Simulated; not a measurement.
Ideal-gas functions of `[F][SnH]([Cl])[Br]` at 500 K and 1 bar, from a frequency run at PBE0-D4/def2-TZVP.

Molar mass 254.07 g/mol, point group C1 (symmetry number 1), electronic degeneracy 1, moments of inertia 182.53, 469.927, 582.387 u Å². Harmonic wavenumbers (cm⁻¹, unscaled): 93, 135, 151, 275, 392, 543, 549, 642, 2000.

Use S(trans) = R[1.5 ln M + 2.5 ln T − 1.1517]; rotational temperatures θ = 24.2544 K / I; S(rot) = R[ln(√π/σ · √(T³/θAθBθC)) + 1.5]; for each mode x = 1.438777 ν̃/T, S = R[x/(eˣ − 1) − ln(1 − e⁻ˣ)] and H = RT x/(eˣ − 1); 1 cm⁻¹ = 0.0119627 kJ/mol; R = 8.31446 J/(mol·K).

Task: By hand: the entropy, in J/(mol·K).

Result: Translation 188.7. Rotation: θ = 0.1329, 0.0516, 0.0416 K, giving 128.7. Vibration, mode by mode: 19.30, 16.23, 15.31, 10.47, 7.74, 5.40, 5.33, 4.30, 0.18, in all 84.3. Electronic 0.0. Sum 401.7 J/(mol·K).

Task: By hand: H − E and G − E in kJ/mol, counted from the electronic energy.

Result: Zero-point energy ½ × 4780 × 0.0119627 = 28.6; thermal vibration 20.3; translation, rotation and pV give 4 RT = 16.6. H − E = 65.5 kJ/mol, and G − E = 65.5 − 500 × 401.7/1000 = -135.3 kJ/mol.

Vibration gives 21 % of the entropy, 35.5 J/(mol·K) of it from the modes under 150 cm⁻¹: soft modes count most, and the harmonic formula is weakest for them. The sum counts one conformer and one mirror image; others add a mixing term.

Wall-clock times of runs on this molecule (5 atoms): PBE0-D4/def2-TZVP relaxation, 32 s; PBE0-D4/def2-TZVP vibrational analysis, 2 min. They ran on 4 threads of Arm Neoverse N1. The hosts were shared, and the program was a development build.
